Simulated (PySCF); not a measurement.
Unknown compound

The spectra below were simulated for a compound C8H8O.

$^{1}$H NMR (500 MHz, computed): δ 3.23 (q, 1H), 2.52 (s, 3H), 1.38 (s, 1H), 1.34 (d, 3H).

$^{13}$C{$^{1}$H} NMR (computed): δ 207.5 (C), 81.4 (C), 77.5 (C), 74.3 (CH), 73.5 (C), 41.0 (CH), 30.8 (CH3), 17.8 (CH3).

[PySCF 2.14.0 with density-fitted response routines: geometry: GFN2-xTB; shielding tensors at PBE0/pcSseg-1 (GIAO); in vacuum; non-relativistic Hamiltonian; single conformer; one averaged value for each set of equivalent atoms]

Scale: $^{1}$H, $^{13}$C against TMS (reference shieldings calculated alike).

Q: Choose the structure that fits.
A. C#CC(=C=C)CC(C)=O
B. COC1c2ccccc21
C. Cc1cccc(C=O)c1
D. CC(=O)c1ccccc1
E. C#CC#C[C@H](C)C(C)=O
F. Cc1ccccc(=O)c1

A: E. 

1. Rings plus π bonds: 5 (no ring in the answer).
2. 8 carbon signals for 8 carbons: no two carbons are equivalent.
3. Carbon types of the structure: 4 × C, 2 × CH, 2 × CH3, which accounts for all hydrogens.
4. δC 207.5: ketone carbonyl carbon; low-lying n→π* states of the double bond to the heteroatom give a large paramagnetic term (-271 ppm).
5. δC 81.4, 77.5, 73.5: alkyne carbon; the triple bond shields along its axis, which puts it between sp3 and sp2 carbons.
6. δC 74.3: terminal alkyne carbon; sp carbons lie upfield of alkene carbons because the cylindrical π system leaves one tensor component strongly shielded.
7. δC 41.0: sp3 CH α to a carbonyl; α to the electron-withdrawing carbonyl group.
8. δC 17.8: methyl carbon; a saturated carbon with 1 carbon neighbour and no heteroatom attached.

The others: C#CC(=C=C)CC(C)=O has carbons computed at 233.2, 207.8, 92.0, 87.5, 84.0, 82.3, 50.7, 33.4, with a different DEPT pattern; Cc1cccc(C=O)c1 would give 6 signals for carbon-bound and other non-exchanging H, not 4; COC1c2ccccc21 would give 5 carbon signals, not 8; Cc1ccccc(=O)c1 would give 6 signals for carbon-bound and other non-exchanging H, not 4; CC(=O)c1ccccc1 would give 6 carbon signals, not 8.

Shifts are as computed. Against solution values, carbons near 30 ppm lie about +3 ppm off and those near 130 ppm about +5 ppm. Of 1211 compounds with measured shifts, 218 miss one by over three times the rms of a fit or turn the order of signals round; such compounds aren't used in these exercises. Multiplicities follow the n + 1 count of equivalent neighbours, as no J values were calculated; m marks all less simple cases, F and P coupling included.

Run times: 6 timed runs behind this (PBE0/pcSseg-1 NMR shielding; inputs of 17 atoms) took 20 s to 2.8 min of wall time each (median 29 s), on one thread of AMD EPYC 9R45 or Intel Xeon at 2.5 GHz (where recorded). Some hosts were shared with other jobs.
